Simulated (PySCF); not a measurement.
**MP2, SCS-MP2 and SOS-MP2 from spin components**

System: trisilane (H8Si3), singlet, geometry from GFN2-xTB. Level: PySCF with MP2/def2-SVP. Sums are taken with unrounded values, so a last digit can differ.

The PySCF input:
```python
from pyscf import gto, scf, mp

mol = gto.M(
    atom='''
Si    1.844323    0.778602   -0.041103
Si    0.163799   -0.812020   -0.094237
Si   -1.998095   -0.016290    0.129572
H     3.198796    0.232124   -0.151941
H     1.703769    1.747952   -1.131539
H     1.815066    1.551127    1.204275
H     0.419338   -1.825222    0.945023
H     0.269591   -1.590086   -1.341379
H    -2.322061    0.962262   -0.912589
H    -2.190940    0.667155    1.411818
H    -3.033939   -1.049390    0.057095
''',
    basis='def2-svp',
    charge=0,
    spin=0,
    verbose=4,
    max_memory=1800,
)

mf = scf.RHF(mol)
mf.kernel()

pt = mp.MP2(mf, frozen=15)
pt.kernel()
print('E(MP2) = %.10f' % pt.e_tot)
```

It gave an SCF energy of -871.160466 Eh, a same-spin correlation energy of -0.045511 Eh and an opposite-spin one of -0.266774 Eh.

Q: Work out the MP2, SCS-MP2 (6/5 and 1/3) and SOS-MP2 (1.3 and 0) correlation and total energies.

A: MP2: -0.266774 + (-0.045511) = -0.312285 Eh, total -871.472751 Eh, as the program printed. SCS-MP2: 1.2 × (-0.266774) + (-0.045511)/3 = -0.335299 Eh, total -871.495765 Eh. SOS-MP2: 1.3 × (-0.266774) = -0.346806 Eh, total -871.507272 Eh. Opposite spins carry 85 % of the MP2 correlation; same-spin pairs are already kept apart by exchange.
